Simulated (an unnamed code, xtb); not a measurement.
## Relative energy of two isomers of C3H7I

We compare X, `CC(C)I`, a singlet, with Y, `CCCI`, a singlet. Both are isolated molecules in the gas phase, relaxed with PBE0-D3(BJ)/def2-SVP, each in the lowest conformer that the search found.

Problem. Estimate E(Y) − E(X) at the level CCSD(T)/def2-SVP + ΔMP2/def2-TZVPP.

Solution. Calculated at CCSD(T)/def2-SVP + ΔMP2/def2-TZVPP: E(Y) − E(X) = +0.081 eV, so structure X lies lower.

Level by level:

```tsv
level	geometry	E(Y) − E(X) (eV)	departure from the last row (eV)	job, with rough time for the two
GFN2-xTB	GFN2-xTB	+0.056	−0.025	optimisation
HF/STO-3G	GFN2-xTB	−0.025	−0.106	single point, 0.68 s
r2SCAN-D4/def2-SVP	GFN2-xTB	+0.091	+0.010	single point, 2.5 s
PBE0-D3(BJ)/def2-SVP	PBE0-D3(BJ)/def2-SVP	+0.063	−0.017	optimisation, 24 s
HF/def2-SVP	PBE0-D3(BJ)/def2-SVP	+0.051	−0.030	part of the CCSD(T) run
MP2/def2-SVP	PBE0-D3(BJ)/def2-SVP	+0.098	+0.017	part of the CCSD(T) run
CCSD(T)/def2-SVP	PBE0-D3(BJ)/def2-SVP	+0.085	+0.004	single point
CCSD(T)/def2-SVP + ΔMP2/def2-TZVPP	PBE0-D3(BJ)/def2-SVP	+0.081		single point, 32 s
```

As drawn, both hold the same kinds of bond in the same numbers. Structure X has 2 methyl groups, Y 1.

HF/STO-3G puts the two in the other order. The largest departure from CCSD(T)/def2-SVP + ΔMP2/def2-TZVPP is that of HF/STO-3G, 0.106 eV. The last row adds to CCSD(T) the change of the MP2 difference between the two basis sets, here −0.004 eV.

With harmonic frequencies from PBE0-D3(BJ)/def2-SVP (ideal gas, rigid rotor, one conformer each, 298.15 K, 1 atm): the zero-point term adds +0.011 eV; ΔH is +0.090 and ΔG +0.084 eV.

Tabulated enthalpies of formation at 298 K are −40.3 kJ/mol for X (CRC Handbook of Chemistry and Physics) and −30.0 kJ/mol for Y (CRC Handbook of Chemistry and Physics), a difference of +0.107 eV. Calculated less tabulated ΔH, with the same thermal term: GFN2-xTB −0.041, HF/STO-3G −0.122, r2SCAN-D4/def2-SVP −0.006, PBE0-D3(BJ)/def2-SVP −0.034, HF/def2-SVP −0.046, MP2/def2-SVP +0.001, CCSD(T)/def2-SVP −0.012, CCSD(T)/def2-SVP + ΔMP2/def2-TZVPP −0.016 eV. Handbook values carry no stated uncertainty.

The correlated steps freeze 7 core orbitals; the filled d shell of I is correlated, in a basis made for valence electrons. Atoms past krypton carry core potentials in the def2 sets, other sets are all-electron and non-relativistic, and no spin–orbit term is included. Mirror images aren't counted in ΔG. Run with the unnamed code, xtb 6.7.1; the last row on 2 threads of Intel(R) Xeon(R) Platinum 8488C (Sapphire Rapids) on a shared host.
